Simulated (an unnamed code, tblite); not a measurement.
Removing an electron: [closo-1-(SMe)B5H4]2- (CH7B5S²⁻). The state is a singlet with charge -2. Geometry: PBE-D4/def2-SVPD. The unnamed code, gas phase; energy differences of separate SCF runs; the oxidised species was run as a doublet alone.

```xyz
14

B    -0.893   -1.618    0.613
B    -1.242    0.160    0.872
B    -0.245   -0.441   -0.368
B    -0.878   -0.853    2.147
B     0.455   -0.536    1.163
H    -1.301   -2.754    0.350
H    -2.005    1.127    0.790
S     0.200   -0.154   -2.155
C     1.205    1.394   -2.067
H     0.600    2.221   -1.636
H     1.549    1.680   -3.089
H     2.084    1.237   -1.408
H    -1.167   -1.097    3.314
H     1.638   -0.366    1.474
```

The xTB rows come from tblite. Correlated methods freeze 11 core orbitals. A multiply charged anion in the gas phase is held together partly by the finite basis. Removing one electron lowers the energy by 2.27 eV at PBE0-D4/def2-TZVPD, so it isn't bound.

```tsv
level	−HOMO (eV)	vertical IE (eV)	−LUMO (eV)	HOMO–LUMO gap (eV)	remarks
GFN1-xTB	-1.04	1.70	-3.61	2.57	–
GFN2-xTB	-2.86	0.03	-4.22	1.36	–
PBE-D4/def2-TZVPD	-4.43	-2.24	-4.88	0.46	HOMO above zero (-2 singlet)
PBE0-D4/def2-TZVPD	-3.72	-2.27	-5.29	1.57	HOMO above zero (-2 singlet)
PBE-QIDH/def2-TZVPD	–	-2.19	–	–	–
```

Relaxing the oxidised species (PBE-D4/def2-SVPD) changes its energy by -0.27 eV at PBE-D4/def2-TZVPD, so the adiabatic ionisation energy to this nearest minimum is -2.51 eV. At PBE0-D4/def2-TZVPD it is -2.58 eV.    A HOMO above zero means that the electron is unbound at that level or that self-interaction error raises the level; the energy of removing that electron tells which. Raw xTB energy differences between charge states are shifted by several eV; the methods need an empirical correction for them.

Time and hardware: timed runs behind this (inputs of 14 atoms), wall time on Intel Xeon at 2.7 GHz: PBE-D4/def2-TZVPD single point in the unnamed code (3 runs), 6.5 to 13 s each on 4 threads; PBE0-D4/def2-TZVPD single point in the unnamed code (2 runs), 7.5 to 64 s each on 4 threads. The hosts were shared with other jobs. The unnamed code was a development build.
